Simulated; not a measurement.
Cl+, 16 electrons, occupied as [Ne] 3s2 3p4. All-electron calculation, non-relativistic Kohn-Sham, SCAN, spin-unpolarised, spherical densities, point nucleus; meta-GGA in the generalised Kohn-Sham scheme. Program: a radial shooting solver on a logarithmic mesh with Libxc functionals.

Unscreened Slater integrals over Kohn-Sham orbitals (eV).

integral     value
F0(3p,3p)   14.453
F2(3p,3p)   7.2850
F0(3p,3s)   15.309
G1(3p,3s)   10.158
F0(3p,2p)   19.719
F2(3p,2p)   3.2798
G0(3p,2p)   1.2856
G2(3p,2p)   1.2855
F0(3p,2s)   19.489
G1(3p,2s)  0.98288
F0(3s,3s)   16.333
F0(3s,2p)   21.723
G1(3s,2p)   1.5609
F0(3s,2s)   21.525
G0(3s,2s)   1.2531
F0(2p,2p)   61.366
F2(2p,2p)   28.518
F0(2p,2s)   57.820
G1(2p,2s)   34.141
F0(2s,2s)   55.482

Derived for the open shells (J is the average intra-shell exchange parameter used in DFT+U). 3p: J = F2/5 = 1.457 eV; in LS coupling 1D lies 6 F2/25 = 1.748 eV above 3P.

Timing: the calculation behind this took 0.08 s of wall time on one thread (processor not recorded).
